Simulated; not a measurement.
Es II, configuration [Rn] 5f11 7s1 (the NIST ground configuration). Method: Dirac Kohn-Sham, BLYP, spin-unpolarised, spherical densities, point nucleus; open shells fill j = l - 1/2 first; computed with a radial shooting solver on a logarithmic mesh with Libxc functionals.

Normalised radial functions P(r) = r R(r) (large component), r in bohr:

```
   r/bohr * 6s1/2, o 6p3/2 (the largest magnitude, 1.03, reaches the edge; | marks zero, & curves that meet)
 0.001317                             o  *
 0.001814                             o  *
 0.002498                             o  *
 0.003413                             o   *
   0.0047                             |o  *
 0.006472                             |o *
 0.008913                             | &
  0.01218                             |*o
  0.01677                           * |  o
  0.02309                         *   |   o
   0.0318                       *     |   o
  0.04344                         *   |  o
  0.05983                            o|*
  0.08239                        o    |      *
   0.1135                       o     |      *
    0.155                           *o|
   0.2135                  *          |      o
    0.294                         *   |     o
   0.4048                        o    |            *
   0.5531                 o           |           *
   0.7616                    *     o  |
    1.049  *                          |              o
    1.444     *                       |                      o
    1.973                 *           |                  o
    2.718                          *  |         o
    3.742                             *  o
    5.154                             *o
    7.041                             &
    9.696                             &
```

6s1/2: eigenvalue -64.310 eV, 5 radial nodes at r = 0.0134, 0.0561, 0.145, 0.316, 0.676 bohr, <r> = 1.28 bohr, 90 % of the charge inside 1.82 bohr. 6p3/2: eigenvalue -27.985 eV, 4 radial nodes at r = 0.0568, 0.159, 0.360, 0.802 bohr, <r> = 1.72 bohr, 90 % of the charge inside 2.51 bohr.

Run time: the calculation behind this needed 0.31 s (wall time) on one thread (processor not recorded).
